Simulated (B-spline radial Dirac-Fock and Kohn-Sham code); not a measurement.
# Form factor and incoherent scattering function of Ds

System: atomic darmstadtium, 1s2 2s2 2p6 3s2 3p6 3d10 4s2 4p6 4d10 4f14 5s2 5p6 5d10 5f14 6s2 6p6 6d10 (not the ground configuration).

Input file task.json (cfg lists n, l and occupation; rrms is the nuclear radius in fm):

```json
{"items": [{
  "Z": 110,
  "q": 0,
  "cfg": [[1, 0, 2], [2, 0, 2], [2, 1, 6], [3, 0, 2], [3, 1, 6], [3, 2, 10], [4, 0, 2], [4, 1, 6], [4, 2, 10], [4, 3, 14], [5, 0, 2], [5, 1, 6], [5, 2, 10], [5, 3, 14], [6, 0, 2], [6, 1, 6], [6, 2, 10]],
  "A": 282,
  "rrms": 6.0522,
  "do": ["scatter"],
  "s": [0.0, 0.09, 0.11, 0.14, 0.17, 0.2, 0.25, 0.3, 0.37, 0.45, 0.55, 0.67, 0.82, 1.0, 1.22, 1.49, 1.82, 2.22, 2.71, 3.31, 4.04, 4.93, 6.02],
  "pz": [0, 0.1, 0.14, 0.2, 0.28, 0.4, 0.56, 0.8, 1.1, 1.6, 2.2, 3.2, 4.5, 6.3, 9.0, 13.0, 18.0, 25.0, 36.0, 51.0, 71.0],
  "hv_scatter": [1000, 2000, 5000, 20000, 50000, 100000, 200000, 500000]
}]}
```

Run with: `python xray_run.py task.json out`

The computed values come from a radial atomic solver: Dirac-Fock orbitals of the configuration average with a finite nucleus. f₀ is the Fourier transform of the spherical electron density, S the Waller-Hartree incoherent function, and s = sin θ/λ. The electron scattering factor follows from the Mott-Bethe formula f_e = 0.023934 Å⁻¹·(Z − f₀)/s².

```
s (Å⁻¹)       f₀       S  f_e (Å)
      0  110.000   0.000        –
   0.09  105.805   4.539   12.394
   0.11  104.010   6.115   11.848
   0.14  101.015   8.404   10.972
   0.17   97.821  10.525   10.086
    0.2   94.564  12.501    9.236
   0.25   89.227  15.614    7.955
    0.3   84.178  18.623    6.867
   0.37   77.729  22.680    5.642
   0.45   71.237  27.009    4.582
   0.55   64.275  31.896    3.618
   0.67   57.304  37.034    2.810
   0.82   50.270  42.641    2.126
      1   43.732  48.560    1.586
   1.22   37.760  54.836    1.162
   1.49   32.244  61.462    0.838
   1.82   26.828  67.896    0.601
   2.22   21.497  73.506    0.430
   2.71   16.927  78.797    0.303
   3.31   13.807  84.267    0.210
   4.04   11.625  89.558    0.144
   4.93    9.387  94.031    0.099
   6.02    7.132  97.672    0.068
```

f₀ starts at the number of electrons, 110, and has fallen to half at s ≈ 0.72 Å⁻¹. The sum of ⟨r²⟩ over the electrons is 77.86 bohr². It fixes the forward electron scattering factor, f_e(0) = (a₀/3)Σ⟨r²⟩ = 13.733 Å.
